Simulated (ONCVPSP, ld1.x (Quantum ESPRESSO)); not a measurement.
Hardness and transferability of assorted potentials

Generated with ld1.x 7.5 (TM, RRKJ, ultrasoft, PAW), atompaw 4.2 or ONCVPSP 4.0.1. The cutoff is in Ry: for ld1.x and atompaw files where the sum of valence levels is converged to 10 mRy in a Bessel basis, for ONCV files where the hardest occupied wave has 1 mHa per electron of residual kinetic energy. The error is the largest all-electron minus pseudo excitation energy over each file’s own test configurations (ionisations up to +4, promotions, holes and added fractions of an electron), all of which were solved. The labels leave out finer settings (local radius, basis sizes, second energies), which also bear on the numbers. Spin-polarised tests are not counted. The rows are a selection from randomly drawn settings: files with unsolved tests, undetermined cutoffs or missed reference levels are left out.

A true bound ghost makes a file unfit for plane-wave use even where its test errors are small: the radial tests pick states by their node count and pass the ghost by.

| element | potential | cutoff (Ry) | largest error (meV) | bound ghosts |
| --- | --- | --- | --- | --- |
| Mn | ONCV, PBE, scalar-relativistic, rc 2.45/1.74/1.00 (spd), local smoothed, core correction yes, reference 3d5 4s2, qcut 2.6/3.1/11.1, projectors 1/1/1 | 253 | -367 | s, p |
| Zr | ONCV, Wu-Cohen, fully relativistic, rc 2.05/2.75/2.30 (spd), local smoothed, core correction no, reference 4s2 4p6 4d2 5s1.75 5p0.25, qcut 5/4.9/6.9, projectors 2/2/2 | 28 | -7.6 | d3/2 |
| Sb | ONCV, BLYP, scalar-relativistic, rc 1.40/1.20/1.40 (spd), local smoothed, core correction no, reference 4s2 4p6 4d10 5s1 5p4, qcut 6.5/10.5/11.4, projectors 2/3/2 | 89 | -3.5 | none |
| Gd | ONCV, PBE, scalar-relativistic, rc 2.46/2.06/4.12/1.88 (spdf), local smoothed, core correction yes, reference 4f7 5s2 5p6 5d1 6s0.5, qcut 5.8/4.7/4.7/14.2, projectors 2/2/1/2 | 145 | -5.0 | none |
| Pb | ONCV, PBE, scalar-relativistic, rc 1.60/1.40/1.95 (spd), local smoothed, core correction no, reference 5s2 5p6 5d10 6s2 6p2, qcut 7.6/12.5/7.7, projectors 2/2/2 | 98 | -767 | d |
| Po | ONCV, PBE, scalar-relativistic, rc 1.85/2.55/1.40 (spd), local smoothed, core correction yes, reference 5d10 6s2 6p4, qcut 3.3/2.6/13, projectors 1/2/3 | 79 | -32 | s |

(1) Fill in the row for V: PAW, PBE, scalar-relativistic, rc 2.70/1.55/2.05 (spd), local smoothed, core correction yes, reference 3p6 3d3 4s1.5 4p0.

(2) Fill in the row for Pt: ONCV, revPBE, fully relativistic, rc 2.35/2.50/2.45/2.60 (spdf), local smoothed, core correction no, reference 5d8.5, qcut 2.2/3.7/7.6/4.4, projectors 2/2/2/2.

Results:

(1) cutoff 35 Ry, largest error -59 meV, bound ghosts: none.

(2) cutoff 34 Ry, largest error +75 meV, bound ghosts: none.

Time and hardware: 8 timed runs behind this needed 2 to 15 s of wall time each (median 6.1 s), on one thread (processor not recorded).
